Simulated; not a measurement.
Reaction (formal exchange of groups at a B–C bond): `CB(F)BC=N` + CH₃OH → `BB(C)F` + `N=CCO`

Computed with an electronic-structure code on PBE0-D4/def2-TZVP structures; ΔE is electronic, products minus reactants. CCSD(T)/CBS adds triple-zeta CCSD(T) − MP2 to the extrapolated MP2 energy (def2 sets, frozen cores). This one scheme is used for every species. Functionals use def2-TZVPP. B3LYP here is the variant with VWN-RPA as its local correlation; programs differ in this. One conformer a species, not always the lowest.

```tsv
level	ΔE (kcal/mol)	difference from CCSD(T)/CBS
PBE-D4	1.0	1.0
r2SCAN-D4	0.1	0.1
PBE0-D4	-0.5	-0.5
B3LYP-D4	0.5	0.5
ωB97X-V	-1.3	-1.3
ωB97M-V	-0.9	-0.9
B2PLYP	0.0	0.0
PBE	0.8	0.8
r2SCAN	0.0	0.0
PBE0	-0.7	-0.7
B3LYP	0.3	0.3
HF/def2-TZVPP	-1.8	-1.8
MP2/def2-TZVPP	-0.7	-0.7
SCS-MP2/def2-TZVPP	-0.4	-0.4
CCSD/def2-TZVPP	-0.5	-0.5
CCSD(T)/def2-TZVPP	-0.2	-0.2
HF/def2-QZVPP	-1.8	-1.8
MP2/def2-QZVPP	-0.6	-0.6
SCS-MP2/def2-QZVPP	-0.3	-0.3
HF/CBS(def2)	-1.8	-1.8
MP2/CBS(def2)	-0.6	-0.6
CCSD/CBS(def2)	-0.3	-0.3
CCSD(T)/CBS	0.0	0
```

Largest T1 diagnostic among the species: 0.015.

In def2-TZVPP, CCSD(T) changes the Hartree–Fock value by +1.7 kcal/mol (the triples alone add +0.3 kcal/mol) and MP2 changes it by +1.1 kcal/mol. From PBE to PBE0 (25 % exact exchange), in def2-TZVPP and without D4, ΔE moves by −1.5 kcal/mol.

CCSD(T)/CBS has its own doubt, a few kJ/mol and more with outer-core shells, so smaller differences from it don't rank the levels.

Wall-clock times of runs on species here (6 to 12 atoms): PBE-D4/def2-TZVPP single point (4 runs), 1.4 to 2.7 s each on 2 to 4 threads; B97M-V/def2-TZVPP single point (3 runs), 4.3 to 9.5 s each on 2 threads; MP2/def2-QZVPP single point (3 runs), 14 to 35 s each on 2 to 4 threads; CCSD(T)/def2-QZVPP single point, 87 s on 2 threads. They ran on AMD EPYC 7B13 or Arm Neoverse V1 (where recorded). Some hosts were shared, and the program was a development build.
